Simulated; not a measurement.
The gradient vanishes at this geometry of NbH4.

```xyz
5

Nb     0.0000    -0.0506     0.0003
H      1.4568    -0.4643     0.8937
H      0.0490     1.6945    -0.2097
H     -1.4472    -0.5519     0.8638
H     -0.0585    -0.8822    -1.5479
```
Charge 0, spin multiplicity 2.

Question: A frequency calculation with PBE0-D3(BJ)/def2-TZVP with def2 ECPs, unrestricted follows. What does it show?

Answer: Minimum. Vibrational wavenumbers (cm⁻¹): 412, 520, 521, 612, 627, 1809, 1809, 1826, 1869. The finite-difference Hessian keeps the D3 coordination weights fixed. At this point <S²> = 0.76. Spin–orbit coupling is left out, which matters for heavy atoms. The multiplicity was held at 2; other spin states were not compared, and one may lie lower.
